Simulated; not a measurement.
Species: Th18+. Configuration: [Xe] 4f14 5d4 (the NIST ground configuration). All-electron calculation, Dirac Kohn-Sham, PBE, spin-unpolarised, spherical densities, finite nucleus; open shells fill j = l - 1/2 first; Fermi nuclear charge, rms radius 5.7848 fm. Program: a radial shooting solver on a logarithmic mesh with Libxc functionals.

Unscreened Slater integrals over Kohn-Sham orbitals (eV). Large and small components are both included. Empty in this configuration: 5d5/2.

F0(5d3/2,5d3/2): 29.668
F2(5d3/2,5d3/2): 15.856
F0(5d3/2,5p3/2): 30.735
F2(5d3/2,5p3/2): 16.427
G1(5d3/2,5p3/2): 20.818
G3(5d3/2,5p3/2): 13.277
F0(5d3/2,5p1/2): 31.855
G1(5d3/2,5p1/2): 20.020
F0(5d3/2,5s1/2): 32.249
G2(5d3/2,5s1/2): 15.193
F0(5d3/2,5d5/2): 29.335
F2(5d3/2,5d5/2): 15.673
G2(5d3/2,5d5/2): 15.628
G4(5d3/2,5d5/2): 10.780
F0(5p3/2,5p3/2): 31.967
F2(5p3/2,5p3/2): 17.316
F0(5p3/2,5p1/2): 33.281
G2(5p3/2,5p1/2): 17.175
F0(5p3/2,5s1/2): 33.744
G1(5p3/2,5s1/2): 21.924
F0(5p3/2,5d5/2): 30.354
F2(5p3/2,5d5/2): 16.153
G1(5p3/2,5d5/2): 20.349
G3(5p3/2,5d5/2): 12.965
F0(5p1/2,5p1/2): 34.879
F0(5p1/2,5s1/2): 35.439
G1(5p1/2,5s1/2): 24.578
F0(5p1/2,5d5/2): 31.411
G3(5p1/2,5d5/2): 12.151
F0(5s1/2,5s1/2): 36.036
F0(5s1/2,5d5/2): 31.783
G2(5s1/2,5d5/2): 14.386
F0(5d5/2,5d5/2): 29.019
F2(5d5/2,5d5/2): 15.522
F4(5d5/2,5d5/2): 10.706

The calculation behind this took 0.14 s on one thread (processor not recorded).
